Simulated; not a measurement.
**Molecular dynamics of CH2BFN, charge -1**

Input file:

```yaml
crystal:
  periodic: [false, false, false]
  atoms:
    - { symbol: C, position_ang: [0.261785, 1.224164, -1.135333] }
    - { symbol: "N", position_ang: [0.130106, 0.312165, -0.267193] }
    - { symbol: B, position_ang: [0.125172, -0.652316, 0.691132] }
    - { symbol: F, position_ang: [0.243091, -1.994173, 0.372448] }
    - { symbol: H, position_ang: [-0.783558, 1.499646, -1.557295] }
    - { symbol: H, position_ang: [0.023404, -0.389496, 1.896241] }
total_charge: -1
basis:
  gaussian: { orbitals: def2-SVP }
hamiltonian:
  xc: lda
md:
  timestep: 4.0
  n_steps: 100
  ensemble: nvt_langevin
  temperature: 1000.0
  initial_velocities: maxwell_boltzmann
  seed: 67229
  friction: 0.005
```

Command:

```bash
$ dft run input.yaml --threads 1 --pin off --max-ram 2048MiB --backend cpu --events-out ev --progress --plain --runs-dir out
```

It starts from a relaxed structure.

Output, in part (warnings, one step line in 2, the closing report, with atoms numbered from 0):

```
WARN: mean field -5869.12180408 eV, -215.6862480663 hartree, gradient 8.3e-6 eV, S^2 0.000000; 0 other end points of the search recorded, 0 dependent functions left out; starts or descents were cut at the limit of passes or no minimum was shown, so a lower state may exist
WARN: mean field -5869.15253844 eV, -215.6873775330 hartree, gradient 6.5e-6 eV, S^2 0.000000; 0 other end points of the search recorded, 0 dependent functions left out; starts or descents were cut at the limit of passes or no minimum was shown, so a lower state may exist
md step     0: t =     0.00 fs  T =   833.3 K  F+E_penalty+E_count = -5902.00268338 eV  E_kin = 0.646300 eV  (26 SCF iters)
md step     2: t =     8.00 fs  T =  2622.8 K  F+E_penalty+E_count = -5899.68215026 eV  E_kin = 2.034107 eV  (35 SCF iters)
md step     4: t =    16.00 fs  T =   649.9 K  F+E_penalty+E_count = -5898.05468935 eV  E_kin = 0.504028 eV  (38 SCF iters)
md step     6: t =    24.00 fs  T =   661.0 K  F+E_penalty+E_count = -5897.19062845 eV  E_kin = 0.512672 eV  (32 SCF iters)
md step     8: t =    32.00 fs  T =  3688.7 K  F+E_penalty+E_count = -5901.17445014 eV  E_kin = 2.860834 eV  (35 SCF iters)
md step    10: t =    40.00 fs  T = 10916284.4 K  F+E_penalty+E_count = -5887.00978450 eV  E_kin = 8466.233447 eV  (1210 SCF iters)
md step    12: t =    48.00 fs  T = 10129412.0 K  F+E_penalty+E_count = -5870.87851292 eV  E_kin = 7855.966699 eV  (788 SCF iters)
md step    14: t =    56.00 fs  T = 9529566.5 K  F+E_penalty+E_count = -5856.76266634 eV  E_kin = 7390.750548 eV  (1249 SCF iters)
md step    16: t =    64.00 fs  T = 8990260.9 K  F+E_penalty+E_count = -5869.15253844 eV  E_kin = 6972.486683 eV  (1589 SCF iters)
md step    18: t =    72.00 fs  T = 8300164.7 K  F+E_penalty+E_count = -5869.26091211 eV  E_kin = 6437.275661 eV  (1763 SCF iters)
md step    20: t =    80.00 fs  T = 7675451.8 K  F+E_penalty+E_count = -5869.31336895 eV  E_kin = 5952.773382 eV  (379 SCF iters)
md step    22: t =    88.00 fs  T = 7063365.5 K  F+E_penalty+E_count = -5869.34510745 eV  E_kin = 5478.063689 eV  (393 SCF iters)
md step    24: t =    96.00 fs  T = 6516304.7 K  F+E_penalty+E_count = -5869.36657642 eV  E_kin = 5053.785264 eV  (405 SCF iters)
md step    26: t =   104.00 fs  T = 5999835.7 K  F+E_penalty+E_count = -5869.38202737 eV  E_kin = 4653.232530 eV  (366 SCF iters)
md step    28: t =   112.00 fs  T = 5540847.9 K  F+E_penalty+E_count = -5869.39378112 eV  E_kin = 4297.259937 eV  (412 SCF iters)
md step    30: t =   120.00 fs  T = 5108346.0 K  F+E_penalty+E_count = -5869.40298781 eV  E_kin = 3961.828760 eV  (265 SCF iters)
md step    32: t =   128.00 fs  T = 4711394.3 K  F+E_penalty+E_count = -5869.41047394 eV  E_kin = 3653.968958 eV  (251 SCF iters)
md step    34: t =   136.00 fs  T = 4351414.5 K  F+E_penalty+E_count = -5869.41672614 eV  E_kin = 3374.782976 eV  (225 SCF iters)
md step    36: t =   144.00 fs  T = 4030392.4 K  F+E_penalty+E_count = -5869.42201570 eV  E_kin = 3125.811101 eV  (222 SCF iters)
md step    38: t =   152.00 fs  T = 3718417.7 K  F+E_penalty+E_count = -5869.42655854 eV  E_kin = 2883.856002 eV  (224 SCF iters)
md step    40: t =   160.00 fs  T = 3416464.4 K  F+E_penalty+E_count = -5869.43043754 eV  E_kin = 2649.673093 eV  (223 SCF iters)
md step    42: t =   168.00 fs  T = 3150087.7 K  F+E_penalty+E_count = -5869.43382083 eV  E_kin = 2443.081965 eV  (221 SCF iters)
md step    44: t =   176.00 fs  T = 2895984.8 K  F+E_penalty+E_count = -5869.43680701 eV  E_kin = 2246.009921 eV  (221 SCF iters)
md step    46: t =   184.00 fs  T = 2677034.9 K  F+E_penalty+E_count = -5869.43943928 eV  E_kin = 2076.201169 eV  (222 SCF iters)
md step    48: t =   192.00 fs  T = 2470664.6 K  F+E_penalty+E_count = -5869.44177529 eV  E_kin = 1916.148618 eV  (220 SCF iters)
md step    50: t =   200.00 fs  T = 2285162.9 K  F+E_penalty+E_count = -5869.44383106 eV  E_kin = 1772.280908 eV  (213 SCF iters)
md step    52: t =   208.00 fs  T = 2109669.5 K  F+E_penalty+E_count = -5869.44564694 eV  E_kin = 1636.175236 eV  (217 SCF iters)
md step    54: t =   216.00 fs  T = 1951371.3 K  F+E_penalty+E_count = -5869.44727410 eV  E_kin = 1513.405475 eV  (212 SCF iters)
md step    56: t =   224.00 fs  T = 1791741.5 K  F+E_penalty+E_count = -5869.44876989 eV  E_kin = 1389.603037 eV  (214 SCF iters)
md step    58: t =   232.00 fs  T = 1651265.7 K  F+E_penalty+E_count = -5869.45011141 eV  E_kin = 1280.655605 eV  (213 SCF iters)
md step    60: t =   240.00 fs  T = 1530034.1 K  F+E_penalty+E_count = -5869.45132812 eV  E_kin = 1186.633252 eV  (216 SCF iters)
md step    62: t =   248.00 fs  T = 1419516.8 K  F+E_penalty+E_count = -5869.45243183 eV  E_kin = 1100.920407 eV  (220 SCF iters)
md step    64: t =   256.00 fs  T = 1314784.3 K  F+E_penalty+E_count = -5869.45345339 eV  E_kin = 1019.694078 eV  (2968 SCF iters)
md step    66: t =   264.00 fs  T = 1209338.7 K  F+E_penalty+E_count = -5869.45438889 eV  E_kin = 937.914692 eV  (217 SCF iters)
md step    68: t =   272.00 fs  T = 1117782.4 K  F+E_penalty+E_count = -5869.45526562 eV  E_kin = 866.907306 eV  (221 SCF iters)
md step    70: t =   280.00 fs  T = 1033180.6 K  F+E_penalty+E_count = -5869.45610587 eV  E_kin = 801.293511 eV  (223 SCF iters)
md step    72: t =   288.00 fs  T = 957323.1 K  F+E_penalty+E_count = -5869.45690206 eV  E_kin = 742.461470 eV  (221 SCF iters)
md step    74: t =   296.00 fs  T = 884497.7 K  F+E_penalty+E_count = -5869.45764446 eV  E_kin = 685.981060 eV  (221 SCF iters)
md step    76: t =   304.00 fs  T = 817311.9 K  F+E_penalty+E_count = -5869.45832948 eV  E_kin = 633.874437 eV  (219 SCF iters)
md step    78: t =   312.00 fs  T = 753190.0 K  F+E_penalty+E_count = -5869.45897224 eV  E_kin = 584.144064 eV  (219 SCF iters)
md step    80: t =   320.00 fs  T = 693491.4 K  F+E_penalty+E_count = -5869.45957198 eV  E_kin = 537.844198 eV  (217 SCF iters)
md step    82: t =   328.00 fs  T = 637589.3 K  F+E_penalty+E_count = -5869.46012729 eV  E_kin = 494.488773 eV  (219 SCF iters)
md step    84: t =   336.00 fs  T = 585791.2 K  F+E_penalty+E_count = -5869.46063009 eV  E_kin = 454.316240 eV  (219 SCF iters)
md step    86: t =   344.00 fs  T = 539146.7 K  F+E_penalty+E_count = -5869.46108300 eV  E_kin = 418.140632 eV  (218 SCF iters)
md step    88: t =   352.00 fs  T = 493757.4 K  F+E_penalty+E_count = -5869.46150807 eV  E_kin = 382.938491 eV  (221 SCF iters)
md step    90: t =   360.00 fs  T = 459330.3 K  F+E_penalty+E_count = -5869.46190276 eV  E_kin = 356.238231 eV  (217 SCF iters)
md step    92: t =   368.00 fs  T = 420924.6 K  F+E_penalty+E_count = -5869.46227102 eV  E_kin = 326.452263 eV  (219 SCF iters)
md step    94: t =   376.00 fs  T = 391914.4 K  F+E_penalty+E_count = -5869.46261631 eV  E_kin = 303.953098 eV  (218 SCF iters)
md step    96: t =   384.00 fs  T = 362740.5 K  F+E_penalty+E_count = -5869.46295020 eV  E_kin = 281.327000 eV  (221 SCF iters)
md step    98: t =   392.00 fs  T = 334547.4 K  F+E_penalty+E_count = -5869.46326223 eV  E_kin = 259.461579 eV  (220 SCF iters)
md step   100: t =   400.00 fs  T = 308108.3 K  F+E_penalty+E_count = -5869.46355005 eV  E_kin = 238.956465 eV  (3195 SCF iters)
Total energy: -5869.46362100 eV, -215.6988096064 hartree
Atom 0 at    -3.994059    38.246183   -31.360467 Å, force     0.000053     0.000086    -0.000023 eV/Å
Atom 1 at    27.389332    -4.925419    79.641549 Å, force     0.000037    -0.000010     0.000098 eV/Å
Atom 2 at  -108.772734   -65.749969  -141.472045 Å, force     0.000009     0.000006     0.000011 eV/Å
Atom 3 at   -10.864454   -24.453859   -36.684209 Å, force    -0.000021    -0.000215    -0.000100 eV/Å
Atom 4 at   -43.528811    81.364492   -16.501620 Å, force    -0.000079     0.000133     0.000013 eV/Å
Atom 5 at  1225.907618   730.297058  1516.696292 Å, force     0.000000     0.000000     0.000000 eV/Å
Dipole moment:  -201.548958  -130.812623  -255.778856 e Å
```

All steps were run. The temperature shot up to 1.1e+07 K, far beyond the bath's, so the integration failed: the time step of 4 fs is too long for the fastest motions that this run met, and the later frames carry no physical meaning.

Parted: C1–N2 1.27 → 123.17 Å, C1–H5 1.16 → 60.36 Å, N2–B3 1.36 → 266.70 Å, B3–F4 1.38 → 149.24 Å, B3–H6 1.24 → 2272.57 Å. It ends as B + C + F + H + H + N (total charge -1). Pairs count as bonded within 1.25 times the sum of covalent radii (0.12 Å more for H–H).

Last frame:

```xyz
6
Properties=species:S:1:pos:R:3
C -3.994 38.246 -31.360
N 27.389 -4.925 79.641
B -108.773 -65.750 -141.472
F -10.864 -24.454 -36.684
H -43.529 81.365 -16.502
H 1225.908 730.297 1516.696
```

Time of the run: 5.6 min on 1 CPU thread of a shared host.
